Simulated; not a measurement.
Values are calculated unless marked as measured or tabulated.
Cn, configuration [Rn] 5f14 6d10 7s2 (a chosen configuration; the ground configuration is not known). Level of theory: scalar-relativistic Kohn-Sham, r2SCAN, spin-unpolarised, spherical densities, finite nucleus; meta-GGA in the generalised Kohn-Sham scheme; Fermi nuclear charge, rms radius 6.07 fm (estimated from 0.836 A^(1/3) + 0.57 fm) (a radial shooting solver on a logarithmic mesh with Libxc functionals).

Normalised radial functions P(r) = r R(r), r in bohr:

```
   r/bohr * 5f, o 6p (the largest magnitude, 1.31, reaches the edge; | marks zero, & curves that meet)
0.0005208                             &
0.0006111                             &
0.0007114                             &
0.0008349                             &
0.0009719                             &
 0.001131                             &
 0.001328                             &
 0.001546                             &
 0.001814                             &
 0.002112                             &
 0.002478                             &
 0.002885                             *o
 0.003359                             *o
 0.003941                             *o
 0.004588                             *o
 0.005385                             *o
 0.006268                             * o
 0.007298                             * o
 0.008564                             *  o
  0.00997                             *  o
   0.0117                             *  o
  0.01362                             *   o
  0.01586                             *   o
  0.01861                             *    o
  0.02166                             *    o
  0.02542                             *    o
  0.02959                             *   o
  0.03473                             |* o
  0.04043                             |&
  0.04707                            o| *
  0.05523                          o  |  *
   0.0643                        o    |   *
  0.07546                       o     |     *
  0.08784                       o     |       *
   0.1023                        o    |         *
     0.12                           o |            *
   0.1397                             | o            *
   0.1639                             |      o        *
   0.1909                             |        o     *
    0.224                             |       o   *
   0.2607                             |   o  *
   0.3035                          o  *
   0.3562                    &        |
   0.4147            *   o            |
   0.4866     *            o          |
   0.5665  *                     o    |
   0.6595  *                          |   o
    0.774     *                       |             o
    0.901         *                   |                    o
    1.057               *             |                      o
    1.231                   *         |                    o
    1.433                       *     |                o
    1.682                          *  |           o
    1.958                           * |      o
    2.297                            *|   o
    2.675                             * o
    3.139                             *o
    3.654                             &
    4.254                             &
    4.992                             &
    5.811                             &
    6.819                             &
    7.939                             &
```

5f: eigenvalue -73.625 eV, 1 radial node at r = 0.301 bohr, <r> = 0.709 bohr, 90 % of the charge inside 1.07 bohr. 6p: eigenvalue -62.590 eV, 4 radial nodes at r = 0.0453, 0.128, 0.287, 0.615 bohr, <r> = 1.17 bohr, 90 % of the charge inside 1.67 bohr.

Cost: the run behind this took 0.23 s of wall time on one thread (processor not recorded).
